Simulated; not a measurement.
Wavefunction ladder for C2H6FGa, SMILES `C[CH](F)[GaH2]`

```xyz
10

C     1.0039   -0.8586    0.2019
C     0.2353    0.1975   -0.5427
F     0.9389    1.4266   -0.4463
Ga   -1.5490    0.7301    0.2039
H     2.0229   -0.9520   -0.1864
H     1.0602   -0.6380    1.2703
H     0.5088   -1.8275    0.0836
H     0.1954   -0.0382   -1.6102
H    -2.7112    1.1998   -0.7413
H    -1.7051    0.7603    1.7673
```

Charge 0, multiplicity 1. Correlated methods include outer-core shells of Ga, which these sets cover unevenly. Scalar relativity is left out up to krypton. The structure was optimised at the PBE0-D4/def2-TZVP level. Frozen core, restricted reference, the Gaussian-basis code of the program.

```csv
basis,HF (Eh),MP2 corr.
def2-SVP,-2101.49313,-0.68544
def2-TZVPP,-2101.95428,-0.83091
def2-QZVPP,-2102.00295,-1.12522
```

Question: Estimate the CCSD correlation energy and the (T) correction in each basis where they were run (hartree).

Answer: 
```csv
basis,CCSD corr.,(T)
def2-SVP,-0.71681,-0.01919
def2-TZVPP,-0.85924,-0.03083
```

Wall-clock times of runs on this molecule (10 atoms): PBE0-D4/def2-SVP single point, 1.1 s; PBE0-D4/def2-QZVPP single point, 7.5 s; MP2/def2-QZVPP single point, 18 s; PBE0-D4/def2-TZVP vibrational analysis, 1.9 min. They ran on 4 threads of Arm Neoverse V1. The hosts were shared, and the program was a development build.
